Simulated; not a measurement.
The seaborgium ion Sg+, 105 electrons, occupied as [Rn] 5f14 6d3.5 7s1.5 (fractional occupations, a model configuration). Calculated with a radial shooting solver on a logarithmic mesh with Libxc functionals: scalar-relativistic Kohn-Sham, r2SCAN, spin-polarised, spherical densities, finite nucleus; open shells are filled with parallel spins first (spin-orbit coupling, left out, can overturn this in heavy ions); meta-GGA in the generalised Kohn-Sham scheme; Fermi nuclear charge, rms radius 5.97 fm (estimated from 0.836 A^(1/3) + 0.57 fm).

Normalised radial functions P(r) = r R(r), r in bohr:

| r | 6p up | 5f up | 7s down |
|---|---|---|---|
| 0.0007584 | 0.0028 | 0.0000 | 0.0327 |
| 0.001036 | 0.0045 | 0.0000 | 0.0384 |
| 0.001427 | 0.0073 | 0.0000 | 0.0444 |
| 0.001949 | 0.0118 | 0.0000 | 0.0499 |
| 0.002663 | 0.0188 | 0.0000 | 0.0541 |
| 0.003638 | 0.0296 | 0.0000 | 0.0556 |
| 0.00501 | 0.0466 | 0.0000 | 0.0519 |
| 0.006845 | 0.0708 | 0.0001 | 0.0408 |
| 0.009351 | 0.1036 | 0.0003 | 0.0200 |
| 0.01288 | 0.1444 | 0.0009 | -0.0117 |
| 0.01759 | 0.1826 | 0.0027 | -0.0478 |
| 0.02403 | 0.1994 | 0.0078 | -0.0756 |
| 0.0331 | 0.1616 | 0.0216 | -0.0733 |
| 0.04522 | 0.0434 | 0.0547 | -0.0234 |
| 0.06177 | -0.1365 | 0.1264 | 0.0603 |
| 0.08439 | -0.2662 | 0.2586 | 0.1112 |
| 0.1162 | -0.1714 | 0.4545 | 0.0456 |
| 0.1588 | 0.1557 | 0.6261 | -0.1022 |
| 0.2169 | 0.3734 | 0.6050 | -0.1386 |
| 0.2987 | 0.0796 | 0.2108 | 0.0554 |
| 0.4081 | -0.4467 | -0.4636 | 0.2122 |
| 0.5575 | -0.4255 | -1.0435 | 0.0307 |
| 0.7678 | 0.3070 | -1.1659 | -0.2832 |
| 1.049 | 0.9335 | -0.8800 | -0.2413 |
| 1.433 | 0.9418 | -0.4924 | 0.1661 |
| 1.958 | 0.5538 | -0.2075 | 0.5583 |
| 2.696 | 0.1951 | -0.0617 | 0.6668 |
| 3.683 | 0.0404 | -0.0126 | 0.4921 |
| 5.032 | 0.0039 | -0.0014 | 0.2286 |
| 6.929 | 0.0001 | -0.0001 | 0.0583 |
| 9.466 | 0.0000 | 0.0000 | 0.0076 |

6p up: eigenvalue -50.496 eV, 4 radial nodes at r = 0.0490, 0.139, 0.313, 0.683 bohr, <r> = 1.38 bohr, 90 % of the charge inside 1.99 bohr. 5f up: eigenvalue -38.683 eV, 1 radial node at r = 0.332 bohr, <r> = 0.865 bohr, 90 % of the charge inside 1.34 bohr. 7s down: eigenvalue -12.119 eV, 6 radial nodes at r = 0.0116, 0.0496, 0.129, 0.278, 0.574, 1.28 bohr, <r> = 2.95 bohr, 90 % of the charge inside 4.30 bohr.

Cost: the run behind this took 0.49 s of wall time on one thread (processor not recorded).
